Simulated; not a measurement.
Reaction (cleavage of the Si–Si bond): `O[SiH2][SiH2]O[SiH3]` + `C=C[SiH](O)O` → `C=C[SiH](O)O[SiH2]O` + `[SiH3]O[SiH3]`

Gas-phase electronic energies from the program, PBE0-D4/def2-TZVP geometries. CBS: MP2 limit from def2 TZ/QZ plus the TZ coupled-cluster correction, frozen cores. Functionals use def2-TZVPP. B3LYP here is the variant with VWN-RPA as its local correlation; programs differ in this. One conformer a species, not always the lowest.

(1) Is it downhill or uphill in electronic energy at CCSD(T)/CBS, and by how much? (Best estimate.)

(2) What do these levels give: PBE-D4, r2SCAN-D4, PBE0-D4, B3LYP-D4, B2PLYP, r2SCAN, PBE0, B3LYP, MP2/def2-TZVPP, CCSD(T)/def2-TZVPP, HF/CBS(def2), MP2/CBS(def2)? (Estimate.)

Largest T1 diagnostic among the species: 0.012.

## Answers

(1) The calculation gave: Downhill: ΔE = -35.0 kcal/mol.

(2) The program gave: PBE-D4 -27.7, r2SCAN-D4 -33.3, PBE0-D4 -30.4, B3LYP-D4 -34.3, B2PLYP -35.5, r2SCAN -33.2, PBE0 -30.3, B3LYP -34.0, MP2/def2-TZVPP -37.0, CCSD(T)/def2-TZVPP -35.3, HF/CBS(def2) -41.8, MP2/CBS(def2) -36.7 kcal/mol.

In def2-TZVPP, CCSD(T) changes the Hartree–Fock value by +5.9 kcal/mol (the triples alone add +0.8 kcal/mol) and MP2 changes it by +4.2 kcal/mol. From PBE to PBE0 (25 % exact exchange), in def2-TZVPP and without D4, ΔE moves by −2.8 kcal/mol.

Wall times of runs on species here (9 to 15 atoms): PBE-D4/def2-TZVPP single point (4 runs), 1.1 to 3.9 s each on 2 to 4 threads, plus one NVIDIA H100 GPU for one of the runs; PBE0-D4/def2-TZVP vibrational analysis (3 runs), 40 s to 4 min each on 4 threads. They ran on various AMD EPYC and Arm Neoverse processors. The hosts and some GPUs were shared with other jobs. The program was a development build.
